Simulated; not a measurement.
Species: Pt I. Configuration: [Xe] 4f14 5d9 6s1.

Calculated with a radial shooting solver on a logarithmic mesh with Libxc functionals: scalar-relativistic Kohn-Sham, PBE, spin-polarised, spherical densities, point nucleus; open shells are filled with parallel spins first (spin-orbit coupling, left out, can overturn this in heavy ions).

Energy parts (hartree):
part                       energy
total                 -18413.5333
kinetic                20541.7636
electron-nucleus      -45763.8846
Hartree                 7162.7850
exchange-correlation    -354.1973

Orbitals (lengths in bohr, moments of r in powers of bohr):
| orbital | occ. | eigenvalue (hartree) | <r> |
|---|---|---|---|
| 1s up | 1 | -2882.588 | 0.01714 |
| 1s down | 1 | -2882.587 | 0.01714 |
| 2s up | 1 | -506.3843 | 0.07234 |
| 2s down | 1 | -506.3819 | 0.07234 |
| 2p up | 3 | -438.7874 | 0.06523 |
| 2p down | 3 | -438.7855 | 0.06523 |
| 3s up | 1 | -118.9445 | 0.1871 |
| 3s down | 1 | -118.9434 | 0.1871 |
| 3p up | 3 | -99.26340 | 0.1882 |
| 3p down | 3 | -99.26222 | 0.1882 |
| 3d up | 5 | -77.94257 | 0.1704 |
| 3d down | 5 | -77.94078 | 0.1704 |
| 4s up | 1 | -25.55895 | 0.4150 |
| 4s down | 1 | -25.55641 | 0.4150 |
| 4p up | 3 | -19.10608 | 0.4419 |
| 4p down | 3 | -19.10362 | 0.4419 |
| 4d up | 5 | -11.27496 | 0.4682 |
| 4d down | 5 | -11.27207 | 0.4682 |
| 5s up | 1 | -3.74751 | 0.9531 |
| 5s down | 1 | -3.73120 | 0.9518 |
| 4f up | 7 | -2.57496 | 0.5164 |
| 4f down | 7 | -2.57082 | 0.5159 |
| 5p up | 3 | -2.06670 | 1.106 |
| 5p down | 3 | -2.04553 | 1.103 |
| 5d up | 5 | -0.23920 | 1.703 |
| 6s up | 1 | -0.22370 | 2.902 |
| 5d down | 4 | -0.20653 | 1.695 |
| 6s down | 0 | -0.18652 | 2.966 |
| 6p up | 0 | -0.04003 | 4.819 |

The highest occupied level is 5d down at -5.620 eV. For comparison, the ionisation energy in NIST's Atomic Spectra Database is 8.959 eV (measured). In exact Kohn-Sham theory the highest level is minus the ionisation energy, but local and semilocal functionals leave it too shallow, through self-interaction and a potential that decays too fast; potentials with the right tail come closer. Summed over all electrons, <r^2> = 61.21 bohr^2, which gives a Langevin (diamagnetic) susceptibility term of -48.5 x 10^-6 cm^3/mol.

The calculation behind this took 0.48 s of wall time on one thread (processor not recorded).
